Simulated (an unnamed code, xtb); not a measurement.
One start relaxed at several levels (xtb for GFN2-xTB, else the unnamed code in def2-TZVPD; the unnamed code runs restricted): [AlCl4]−, start shape: square pyramidal with the centre at the apex.

```xyz
5

Al     0.2414     0.5118     0.5387
Cl    -0.1709     1.4128    -1.5489
Cl    -2.0491     0.2329     0.4139
Cl     0.0502    -1.6687     1.2796
Cl     1.9284    -0.4888    -0.6832
```
Charge -1, spin multiplicity 1.

Saddle points are followed down their imaginary modes. Bonds are judged by distance (1.2 times the sum of covalent radii, 1.32 for bridging hydrogen, 1.5 where pieces are held stiffly; atoms across a flat four-ring of two O, N, S or halogen bridges, and doubly bridged s-block atoms, are not joined).

```
level           first stationary point  lowering from it (kcal/mol)          final structure  point group  Al–Cl bonds (Å)  lowest mode (cm⁻¹)  rough cost (core-s, shared machine)
--------  ----------------------------  ---------------------------  -----------------------  -----------  ---------------  ------------------  -----------------------------------
GFN2-xTB  first-order saddle, 68i cm⁻¹                         22.5  same bonds, tetrahedral           Td            2.114                  90                                    -
PBE       first-order saddle, 92i cm⁻¹                         38.7  same bonds, tetrahedral           Td            2.174                 105                                  300
PBE0                        (withheld)                   (withheld)  same bonds, tetrahedral           Td       (withheld)          (withheld)                                  300
```

Question: Estimate the withheld PBE0 entries.

Answer: 
- PBE0, first stationary point: first-order saddle, 96i cm⁻¹
- PBE0, lowering from it (kcal/mol): 41.0
- PBE0, Al–Cl bonds (Å): 2.157
- PBE0, lowest mode (cm⁻¹): 109
